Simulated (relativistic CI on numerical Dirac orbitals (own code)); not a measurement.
Forbidden transitions in Fr XXXIII

Calculated at this level of theory: Dirac-Coulomb-Breit CI, orbitals from a KLI potential per configuration, model QED, unscaled Slater integrals (own radial code, finite nucleus).

CI space (outside the closed core [Ar] 3d10 4d10): 4s²4p⁶4f⁹, 4s²4p⁶4f⁸5s, 4s²4p⁶4f⁷5s², 4s²4p⁵4f¹⁰, 4s4p⁶4f¹⁰, 4s²4p⁶4f⁸6s, 4p⁶4f¹¹. Levels of other configurations are missing.

| λ vac (Å) | Lower | Upper | Type | A (s⁻¹) | log gf |
| --- | --- | --- | --- | --- | --- |
| 901.06 | 4s²4p⁶4f⁹ ⁶H°15/2 [1] | 4s²4p⁶4f⁹ ⁴H°13/2 [18] | M1 | 2.75e+03 | -5.33 |
| 1006.1 | 4s²4p⁶4f⁹ ⁴G°11/2 [3] | 4s²4p⁶4f⁹ ⁴F°9/2 [26] | M1 | 1.20e+03 | -5.74 |
| 1066.4 | 4s²4p⁶4f⁹ ⁶H°15/2 [1] | 4s²4p⁶4f⁹ ⁴K°17/2 [14] | M1 | 1.21e+03 | -5.43 |
| 1122.6 | 4s²4p⁶4f⁹ ⁴F°9/2 [2] | 4s²4p⁶4f⁹ ²H°9/2 [20] | M1 | 4.69e+03 | -5.05 |
| 1201.0 | 4s²4p⁶4f⁹ ⁴G°11/2 [3] | 4s²4p⁶4f⁹ ²H°11/2 [19] | M1 | 4.88e+03 | -4.90 |
| 1375.8 | 4s²4p⁶4f⁹ ⁶H°15/2 [1] | 4s²4p⁶4f⁹ ⁶H°15/2 [7] | M1 | 6.68e+03 | -4.52 |
| 1421.9 | 4s²4p⁶4f⁹ ⁶H°13/2 [4] | 4s²4p⁶4f⁹ ⁶H°11/2 [22] | M1 | 1.31e+04 | -4.32 |
| 1462.8 | 4s²4p⁶4f⁹ ⁴D°3/2 [5] | 4s²4p⁶4f⁹ ⁴P°3/2 [21] | M1 | 2.21e+03 | -5.55 |
| 1532.6 | 4s²4p⁶4f⁹ ⁶H°13/2 [4] | 4s²4p⁶4f⁹ ²H°11/2 [19] | M1 | 6.76e+02 | -5.54 |
| 1566.1 | 4s²4p⁶4f⁹ ⁶F°11/2 [6] | 4s²4p⁶4f⁹ ⁴F°9/2 [26] | M1 | 4.46e+03 | -4.79 |
| 1606.6 | 4s²4p⁶4f⁹ ⁶F°11/2 [6] | 4s²4p⁶4f⁹ ⁴I°9/2 [25] | M1 | 3.21e+03 | -4.91 |
| 1681.6 | 4s²4p⁶4f⁹ ⁶H°13/2 [4] | 4s²4p⁶4f⁹ ⁴H°13/2 [18] | M1 | 9.71e+02 | -5.24 |
| 1799.6 | 4s²4p⁶4f⁹ ⁶H°9/2 [9] | 4s²4p⁶4f⁹ ⁴I°9/2 [25] | M1 | 1.31e+03 | -5.20 |
| 1941.2 | 4s²4p⁶4f⁹ ⁶H°15/2 [1] | 4s²4p⁶4f⁹ ⁶H°13/2 [4] | M1 | 5.52e+03 | -4.36 |
| 2017.5 | 4s²4p⁶4f⁹ ⁴F°9/2 [2] | 4s²4p⁶4f⁹ ⁴G°7/2 [11] | M1 | 3.10e+03 | -4.82 |
| 2089.2 | 4s²4p⁶4f⁹ ⁶H°9/2 [9] | 4s²4p⁶4f⁹ ⁴D°7/2 [23] | M1 | 2.05e+03 | -4.97 |
| 2114.1 | 4s²4p⁶4f⁹ ⁴F°9/2 [2] | 4s²4p⁶4f⁹ ⁶H°9/2 [9] | M1 | 7.09e+02 | -5.32 |
| 2168.0 | 4s²4p⁶4f⁹ ⁴F°9/2 [2] | 4s²4p⁶4f⁹ ⁶F°7/2 [8] | M1 | 1.89e+03 | -4.97 |
| 2368.8 | 4s²4p⁶4f⁹ ⁴G°11/2 [3] | 4s²4p⁶4f⁹ ⁶H°9/2 [9] | M1 | 3.31e+03 | -4.56 |
| 2461.7 | 4s²4p⁶4f⁹ ⁴F°9/2 [2] | 4s²4p⁶4f⁹ ⁶F°11/2 [6] | M1 | 1.02e+03 | -4.95 |

Terms are leading LS components. Brackets give the number of a level in order of energy, since labels repeat. The list gives strong lines, with weight on those to low levels, among the lowest 200 of 2537 levels, so that lines to higher ones, which can be the strongest, are missing. Levels whose partners in the same complex of configurations lie outside the list can be far off, and so can their lines. Rates are taken at the computed energies, electric ones in the length gauge.

At this charge energies of transitions that change n are usually good to better than 1 %, and those within a shell (Δn = 0) to a few per cent. Terms inside the open d or f shell come out 10 to 20 % too wide with unscaled integrals.

LS names give the leading component of a level, which can be under half, so a name can repeat, a term be missing and a line seem to break the LS rules.

Time and hardware: the run behind this needed 1.3 s (wall time) on one thread (processor not recorded).
